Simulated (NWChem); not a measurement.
```csv
,SMILES,formula,geometry optimised at
A,O=BB=O,B2O2,PBE0/def2-SVP
B,Br,HBr,PBE0/def2-SVP
C,[O]=[Ca],CaO,B3LYP/6-31G* (spherical d)
D,[GaH3],GaH3,PBE-D3(BJ)/def2-SVP
```

Question: Rank by lowest singlet excitation energy, lowest first, as NWChem gives it at PBE/def2-SVPD, TDA. Flexible species stand in one conformer each, which need not be the lowest.

Answer: C (0.90 eV), D (4.83 eV), A (6.13 eV), B (6.43 eV)
